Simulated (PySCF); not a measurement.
Computed magnetic data of one metal complex (SC-NEVPT2 in the d shell, PySCF, with spin-orbit coupling):

```csv
T / K,χT / cm³ K mol⁻¹,μeff / μB
2,1.852,3.85
5,1.882,3.88
10,1.933,3.93
20,2.034,4.03
30,2.135,4.13
50,2.338,4.32
75,2.587,4.55
100,2.815,4.75
150,3.162,5.03
200,3.365,5.19
250,3.472,5.27
300,3.521,5.31
```

Powder magnetisation at 2 K: 0.79 μB at 0.5 T, 1.41 μB at 1 T, 2.03 μB at 2 T, 2.21 μB at 3 T, 2.30 μB at 5 T, 2.33 μB at 7 T.

Q: Which of these complexes, all computed at model or optimised geometries, gave the data?
A. [Co(NCH)6]2+ (d7, octahedral)
B. [Cr(H2O)5]3+ (d3, square pyramidal)
C. [Cr(NH3)6]3+ (d3, octahedral)
D. [CoF5]3- (d7, trigonal bipyramidal)

A: A. [Co(NCH)6]2+ (d7, octahedral) has NEVPT2: 2S+1 = 4, 5.31 μB at 300 K, 3.93 μB at 10 K, 2.33 μB at 7 T. The others: [CoF5]3- (d7, trigonal bipyramidal) has NEVPT2: 2S+1 = 4, 4.78 μB at 300 K, 3.93 μB at 10 K, 2.35 μB at 7 T; [Cr(H2O)5]3+ (d3, square pyramidal) has NEVPT2: 2S+1 = 4, 3.83 μB at 300 K, 3.79 μB at 10 K, 2.90 μB at 7 T; [Cr(NH3)6]3+ (d3, octahedral) has NEVPT2: 2S+1 = 4, 3.85 μB at 300 K, 3.83 μB at 10 K, 2.95 μB at 7 T.

On [Co(NCH)6]2+: The ground state is orbitally degenerate in this regular structure, which would distort (Jahn–Teller), so its moment is that of the undistorted model.

Time and hardware: 4 timed runs behind this (inputs of 6 to 25 atoms) took 8.8 to 55 s of wall time each, on one thread of Arm Neoverse V1 or Arm Neoverse V2. The hosts were shared with other jobs.
